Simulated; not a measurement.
Consider the formal exchange of groups at a B–Cl bond: `Cl[BH][ZnH]` + `O[SiH3]` → `O[SiH2][BH][ZnH]` + HCl.

Program: an electronic-structure code. Geometries: PBE0-D4/def2-TZVP. ΔE: electronic, gas phase. CCSD(T)/CBS is the MP2 limit (def2-TZVPP, def2-QZVPP) plus CCSD(T) − MP2 in def2-TZVPP, frozen cores. This one scheme is used for every species. Scalar relativity is left out up to krypton. Each species was taken in one conformer, which may not be the lowest.

`Cl[BH][ZnH]`:

```xyz
5

Cl   -1.287    1.161    1.356
B    -0.503    0.652   -0.127
Zn    0.812   -0.961   -0.096
H    -0.812    1.314   -1.075
H     1.791   -2.166   -0.058
```

`O[SiH3]`:

Cartesian coordinates in Å:
```
O 0.460 -0.163 1.185
Si 0.028 0.076 -0.387
H -0.233 -0.370 1.813
H -0.618 -1.132 -0.970
H 1.284 0.374 -1.112
H -0.921 1.215 -0.529
```

`O[SiH2][BH][ZnH]`:

```xyz
9

O     0.171    1.734   -0.119
Si    0.463    0.335   -0.965
B    -0.140   -1.218    0.127
Zn   -0.980   -0.956    2.006
H     0.417    2.562   -0.534
H    -0.257    0.370   -2.278
H     1.922    0.223   -1.284
H     0.013   -2.302   -0.365
H    -1.609   -0.748    3.413
```

HCl:

```xyz
2

Cl    0.131   -0.620    0.085
H    -0.131    0.620   -0.085
```

```json
{"level": "SCS-MP2/def2-QZVPP", "ΔE (eV)": "1.17"}
{"level": "HF/CBS(def2)", "ΔE (eV)": "1.18"}
```

(1) What does CCSD(T)/CBS give? (Best estimate.)

Largest T1 diagnostic among the species: 0.015.

Results:

(1) Computed: +1.08 eV. The listed levels differ from it by 0.09, 0.10 eV.

The D4 term adds −0.05 eV with B3LYP and −0.03 eV with PBE0; it sums over pairs of atoms, weighted by their polarisabilities, and B3LYP, whose exchange is more repulsive, gets the larger term.

B3LYP here is the variant with VWN-RPA as its local correlation; programs differ in this.

Wall times of runs on species here (2 to 9 atoms): CCSD(T)/def2-QZVPP single point, 0.95 s on 2 threads; PBE0-D4/def2-TZVPP single point (4 runs), 0.2 to 2.5 s each on 2 to 4 threads; CCSD(T)/def2-TZVPP single point (2 runs), 0.25 to 5.5 s each on 2 threads; MP2/def2-QZVPP single point, 4.3 s on 2 threads; PBE0-D4/def2-TZVP relaxation (4 runs), 0.65 to 44 s each on 2 to 4 threads; PBE0-D4/def2-TZVP vibrational analysis (3 runs), 1.5 to 56 s each on 2 threads. They ran on Arm Neoverse V1 or Arm Neoverse V2 (where recorded). Some hosts were shared, and the program was a development build.
